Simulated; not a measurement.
Values are calculated unless marked as measured or tabulated.
All-electron atom: Cl4+ in [Ne] 3s2 3p1. Level of theory: non-relativistic Kohn-Sham, revPBE, spin-polarised, spherical densities, point nucleus; open shells are filled with parallel spins first (a radial shooting solver on a logarithmic mesh with Libxc functionals).

Unscreened Slater integrals over Kohn-Sham orbitals (cm^-1). They are taken over the spin-up orbitals. Empty in this configuration: 3d.

integral    value
F0(3p,3p)  136830
F2(3p,3p)   70360
F0(3p,3s)  140980
G1(3p,3s)   94948
F0(3p,2p)  183920
F2(3p,2p)   35725
G0(3p,2p)   14693
G2(3p,2p)   14903
F0(3p,2s)  181140
G1(3p,2s)   11312
F0(3p,3d)  129140
F2(3p,3d)   64905
G1(3p,3d)   80702
G3(3p,3d)   50050
F0(3s,3s)  145620
F0(3s,2p)  191890
G1(3s,2p)   15929
F0(3s,2s)  189760
G0(3s,2s)   12711
F0(3s,3d)  132850
G2(3s,3d)   62851
F0(2p,2p)  496520
F2(2p,2p)  230820
F0(2p,2s)  466900
G1(2p,2s)  275530
F0(2p,3d)  163030
F2(2p,3d)   28156
G1(2p,3d)   18656
G3(2p,3d)   10512
F0(2s,2s)  447330
F0(2s,3d)  162740
G2(2s,3d)   15702
F0(3d,3d)  123080
F2(3d,3d)   61733
F4(3d,3d)   39524

Derived for the open shells (J is the average intra-shell exchange parameter used in DFT+U). 3p: J = F2/5 = 14070 cm^-1.

Time and hardware: the calculation behind this needed 0.09 s on one thread of Arm Neoverse V2. The host was shared, so the time is rough.
